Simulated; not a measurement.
Input (B3LYP-D3(BJ)/def2-TZVP):

Input:
```yaml
crystal:
  periodic: [false, false, false]
  atoms:
    - {symbol: Mo, position_ang: [0.00131703, -0.00955241, 0.00507918]}
    - {symbol: H, position_ang: [-1.20223627, -0.78198916, 0.95790218]}
    - {symbol: H, position_ang: [-0.29477161, 1.46821832, 0.83051165]}
    - {symbol: H, position_ang: [0.29017817, -1.48910776, -0.81910522]}
    - {symbol: H, position_ang: [-1.18515302, 0.41070169, -1.16417662]}
    - {symbol: H, position_ang: [1.19092665, -0.42090087, 1.17429159]}
    - {symbol: H, position_ang: [1.20858426, 0.75904514, -0.94620289]}
basis:
  gaussian:
    orbitals: def2-TZVP
hamiltonian:
  xc: b3lyp
  dispersion: d3bj
relax: {f_tol: 0.002, max_steps: 150}
```

Output:

```
Functional definition: B3LYP
integrals: 0.02 GiB planned
635 factors; their error is unknown
mean field: 0.18 GiB planned
mean field evaluation 1: about -1939.5946 eV, gradient 3.8e1 eV
mean field evaluation 2: about -1827.3354 eV, gradient 2.2e2 eV
mean field evaluation 4: about -1943.7217 eV, gradient 3.4e0 eV
mean field evaluation 8: about -1943.8429 eV, gradient 1.6e0 eV
mean field evaluation 16: about -1943.9141 eV, gradient 2.2e-2 eV
mean field evaluation 32: about -1943.9142 eV, gradient 1.6e-3 eV
mean field evaluation 64: about -1943.8049 eV, gradient 2.0e0 eV
mean field evaluation 96: about -1943.8687 eV, gradient 1.5e0 eV
mean field -1943.91422445 eV, -71.4375301163 hartree, gradient 4.4e-8 eV, S^2 0.000000; 6 other end points of the search recorded, 0 dependent functions left out
the calculation of the forces begins
reference -1943.91453765 eV, -71.4375416261 hartree; 10, 10 occupied and 66, 66 virtual orbitals, 635 factors
relax step   1: F+E_penalty+E_count = -1944.10959769 eV  Δ(F+E_penalty+E_count) = +0.000e0 eV  max|allowed force component| = 2.425e0 eV/Å  Δτ_max = 0.0000 Å  (403 SCF iters, accepted)
these checks for a lower state are left out or cut short: starts, cluster_reference, orbital_swaps, neighbouring_geometries, increment
integrals: 0.02 GiB planned
635 factors; their error is unknown
mean field: 0.18 GiB planned
mean field -1946.29754441 eV, -71.5251155091 hartree, gradient 6.6e-6 eV, S^2 0.000000; 0 other end points of the search recorded, 0 dependent functions left out
the calculation of the forces begins
reference -1946.29786083 eV, -71.5251271373 hartree; 10, 10 occupied and 66, 66 virtual orbitals, 635 factors
relax step   2: F+E_penalty+E_count = -1946.49082244 eV  Δ(F+E_penalty+E_count) = -2.381e0 eV  max|allowed force component| = 1.771e0 eV/Å  Δτ_max = 0.1950 Å  (47 SCF iters, accepted)
these checks for a lower state are left out or cut short: starts, cluster_reference, orbital_swaps, neighbouring_geometries, increment
integrals: 0.02 GiB planned
635 factors; their error is unknown
mean field: 0.18 GiB planned
mean field -1948.02001220 eV, -71.5884150328 hartree, gradient 2.2e-5 eV, S^2 0.000000; 0 other end points of the search recorded, 0 dependent functions left out
the calculation of the forces begins
reference -1948.02032282 eV, -71.5884264479 hartree; 10, 10 occupied and 66, 66 virtual orbitals, 635 factors
relax step   3: F+E_penalty+E_count = -1948.21282317 eV  Δ(F+E_penalty+E_count) = -1.722e0 eV  max|allowed force component| = 1.485e0 eV/Å  Δτ_max = 0.1950 Å  (42 SCF iters, accepted)
these checks for a lower state are left out or cut short: starts, cluster_reference, orbital_swaps, neighbouring_geometries, increment
integrals: 0.02 GiB planned
635 factors; their error is unknown
mean field: 0.18 GiB planned
mean field -1949.34620508 eV, -71.6371517223 hartree, gradient 2.2e-5 eV, S^2 0.000000; 0 other end points of the search recorded, 0 dependent functions left out
the calculation of the forces begins
reference -1949.34650731 eV, -71.6371628292 hartree; 10, 10 occupied and 66, 66 virtual orbitals, 635 factors
relax step   4: F+E_penalty+E_count = -1949.53932194 eV  Δ(F+E_penalty+E_count) = -1.326e0 eV  max|allowed force component| = 1.862e0 eV/Å  Δτ_max = 0.1950 Å  (40 SCF iters, accepted)
these checks for a lower state are left out or cut short: starts, cluster_reference, orbital_swaps, neighbouring_geometries, increment
integrals: 0.02 GiB planned
635 factors; their error is unknown
mean field: 0.18 GiB planned
mean field evaluation 128: about -1950.4805 eV, gradient 4.6e-4 eV
mean field -1950.48045089 eV, -71.6788344871 hartree, gradient 1.7e-5 eV, S^2 0.000000; 0 other end points of the search recorded, 0 dependent functions left out
the calculation of the forces begins
reference -1950.48074196 eV, -71.6788451835 hartree; 10, 10 occupied and 66, 66 virtual orbitals, 635 factors
relax step   5: F+E_penalty+E_count = -1950.67417690 eV  Δ(F+E_penalty+E_count) = -1.135e0 eV  max|allowed force component| = 1.099e0 eV/Å  Δτ_max = 0.1950 Å  (36 SCF iters, accepted)
these checks for a lower state are left out or cut short: starts, cluster_reference, orbital_swaps, neighbouring_geometries, increment
integrals: 0.02 GiB planned
635 factors; their error is unknown
mean field: 0.18 GiB planned
mean field -1951.19906070 eV, -71.7052429103 hartree, gradient 1.4e-5 eV, S^2 0.000000; 0 other end points of the search recorded, 0 dependent functions left out
the calculation of the forces begins
reference -1951.19933680 eV, -71.7052530571 hartree; 10, 10 occupied and 66, 66 virtual orbitals, 635 factors
relax step   6: F+E_penalty+E_count = -1951.39371629 eV  Δ(F+E_penalty+E_count) = -7.195e-1 eV  max|allowed force component| = 1.097e0 eV/Å  Δτ_max = 0.1949 Å  (36 SCF iters, accepted)
these checks for a lower state are left out or cut short: starts, cluster_reference, orbital_swaps, neighbouring_geometries, increment
integrals: 0.02 GiB planned
635 factors; their error is unknown
mean field: 0.18 GiB planned
mean field -1951.40109668 eV, -71.7126675958 hartree, gradient 5.9e-6 eV, S^2 0.000000; 0 other end points of the search recorded, 0 dependent functions left out
the calculation of the forces begins
reference -1951.40136674 eV, -71.7126775203 hartree; 10, 10 occupied and 66, 66 virtual orbitals, 635 factors
relax step   7: F+E_penalty+E_count = -1951.59662765 eV  Δ(F+E_penalty+E_count) = -2.029e-1 eV  max|allowed force component| = 1.188e0 eV/Å  Δτ_max = 0.1023 Å  (33 SCF iters, accepted)
these checks for a lower state are left out or cut short: starts, cluster_reference, orbital_swaps, neighbouring_geometries, increment
integrals: 0.02 GiB planned
635 factors; their error is unknown
mean field: 0.18 GiB planned
mean field -1950.83739680 eV, -71.6919520073 hartree, gradient 1.1e-5 eV, S^2 0.000000; 0 other end points of the search recorded, 0 dependent functions left out
the calculation of the forces begins
reference -1950.83765972 eV, -71.6919616694 hartree; 10, 10 occupied and 66, 66 virtual orbitals, 635 factors
relax step   8: F+E_penalty+E_count = -1951.03828784 eV  Δ(F+E_penalty+E_count) = +5.583e-1 eV  max|allowed force component| = 3.824e0 eV/Å  Δτ_max = 0.1896 Å  (38 SCF iters, rejected (line search))
these checks for a lower state are left out or cut short: starts, cluster_reference, orbital_swaps, neighbouring_geometries, increment
integrals: 0.02 GiB planned
635 factors; their error is unknown
mean field: 0.18 GiB planned
mean field evaluation 160: about -1951.5677 eV, gradient 7.8e-6 eV
mean field -1951.56765758 eV, -71.7187885961 hartree, gradient 7.8e-6 eV, S^2 0.000000; 0 other end points of the search recorded, 0 dependent functions left out
the calculation of the forces begins
reference -1951.56792255 eV, -71.7187983336 hartree; 10, 10 occupied and 66, 66 virtual orbitals, 635 factors
relax step   9: F+E_penalty+E_count = -1951.76503722 eV  Δ(F+E_penalty+E_count) = -1.684e-1 eV  max|allowed force component| = 2.991e-1 eV/Å  Δτ_max = 0.0787 Å  (33 SCF iters, accepted)
these checks for a lower state are left out or cut short: starts, cluster_reference, orbital_swaps, neighbouring_geometries, increment
integrals: 0.02 GiB planned
635 factors; their error is unknown
mean field: 0.18 GiB planned
mean field -1951.59594512 eV, -71.7198281438 hartree, gradient 1.5e-5 eV, S^2 0.000000; 0 other end points of the search recorded, 0 dependent functions left out
the calculation of the forces begins
reference -1951.59620837 eV, -71.7198378183 hartree; 10, 10 occupied and 66, 66 virtual orbitals, 635 factors
relax step  10: F+E_penalty+E_count = -1951.79356156 eV  Δ(F+E_penalty+E_count) = -2.852e-2 eV  max|allowed force component| = 9.515e-2 eV/Å  Δτ_max = 0.0483 Å  (32 SCF iters, accepted)
these checks for a lower state are left out or cut short: starts, cluster_reference, orbital_swaps, neighbouring_geometries, increment
integrals: 0.02 GiB planned
635 factors; their error is unknown
mean field: 0.18 GiB planned
mean field -1951.60472017 eV, -71.7201506211 hartree, gradient 1.3e-5 eV, S^2 0.000000; 0 other end points of the search recorded, 0 dependent functions left out
the calculation of the forces begins
reference -1951.60498353 eV, -71.7201602994 hartree; 10, 10 occupied and 66, 66 virtual orbitals, 635 factors
relax step  11: F+E_penalty+E_count = -1951.80225811 eV  Δ(F+E_penalty+E_count) = -8.697e-3 eV  max|allowed force component| = 1.388e-2 eV/Å  Δτ_max = 0.0406 Å  (33 SCF iters, accepted)
these checks for a lower state are left out or cut short: starts, cluster_reference, orbital_swaps, neighbouring_geometries, increment
integrals: 0.02 GiB planned
635 factors; their error is unknown
mean field: 0.18 GiB planned
mean field -1951.60465722 eV, -71.7201483078 hartree, gradient 1.3e-5 eV, S^2 0.000000; 0 other end points of the search recorded, 0 dependent functions left out
the calculation of the forces begins
reference -1951.60492053 eV, -71.7201579842 hartree; 10, 10 occupied and 66, 66 virtual orbitals, 635 factors
relax step  12: F+E_penalty+E_count = -1951.80221659 eV  Δ(F+E_penalty+E_count) = +4.152e-5 eV  max|allowed force component| = 3.640e-2 eV/Å  Δτ_max = 0.0035 Å  (34 SCF iters, rejected (line search))
these checks for a lower state are left out or cut short: starts, cluster_reference, orbital_swaps, neighbouring_geometries, increment
integrals: 0.02 GiB planned
635 factors; their error is unknown
mean field: 0.18 GiB planned
mean field -1951.60475207 eV, -71.7201517933 hartree, gradient 2.2e-5 eV, S^2 0.000000; 0 other end points of the search recorded, 0 dependent functions left out
the calculation of the forces begins
reference -1951.60501541 eV, -71.7201614708 hartree; 10, 10 occupied and 66, 66 virtual orbitals, 635 factors
relax step  13: F+E_penalty+E_count = -1951.80229640 eV  Δ(F+E_penalty+E_count) = -3.829e-5 eV  max|allowed force component| = 2.327e-3 eV/Å  Δτ_max = 0.0017 Å  (24 SCF iters, accepted)
these checks for a lower state are left out or cut short: starts, cluster_reference, orbital_swaps, neighbouring_geometries, increment
integrals: 0.02 GiB planned
635 factors; their error is unknown
mean field: 0.18 GiB planned
mean field -1951.60475541 eV, -71.7201519162 hartree, gradient 7.8e-5 eV, S^2 0.000000; 0 other end points of the search recorded, 0 dependent functions left out
the calculation of the forces begins
reference -1951.60501874 eV, -71.7201615934 hartree; 10, 10 occupied and 66, 66 virtual orbitals, 635 factors
relax step  14: F+E_penalty+E_count = -1951.80230179 eV  Δ(F+E_penalty+E_count) = -5.384e-6 eV  max|allowed force component| = 1.142e-4 eV/Å  Δτ_max = 0.0010 Å  (22 SCF iters, accepted)
integrals: 0.02 GiB planned
635 factors; their error is unknown
mean field: 0.18 GiB planned
mean field evaluation 192: about -1951.5505 eV, gradient 2.3e-1 eV
mean field -1951.60475541 eV, -71.7201519162 hartree, gradient 7.8e-5 eV, S^2 0.000000; 1 other end points of the search recorded, 0 dependent functions left out
the calculation of the forces begins
reference -1951.60501874 eV, -71.7201615934 hartree; 10, 10 occupied and 66, 66 virtual orbitals, 635 factors
Total energy: -1951.80256511 eV, -71.7274212886 hartree
Atom 0 at     0.045662    -0.051598    -0.418069 Å, force     0.000055    -0.000029    -0.000096 eV/Å
Atom 1 at    -0.414713    -0.831430     0.947054 Å, force    -0.000114    -0.000044    -0.000020 eV/Å
Atom 2 at    -0.715577     0.807109     0.751027 Å, force     0.000074     0.000102    -0.000009 eV/Å
Atom 3 at    -0.474239    -1.642920    -0.638863 Å, force     0.000028    -0.000061     0.000082 eV/Å
Atom 4 at    -0.989018     1.161402    -0.974317 Å, force    -0.000074     0.000029     0.000019 eV/Å
Atom 5 at     0.856064     0.263295     0.970362 Å, force     0.000006    -0.000093     0.000035 eV/Å
Atom 6 at     1.700665     0.230556    -0.598895 Å, force     0.000026     0.000097    -0.000010 eV/Å
Dipole moment:     0.036643    -0.035074    -0.349484 e Å
```
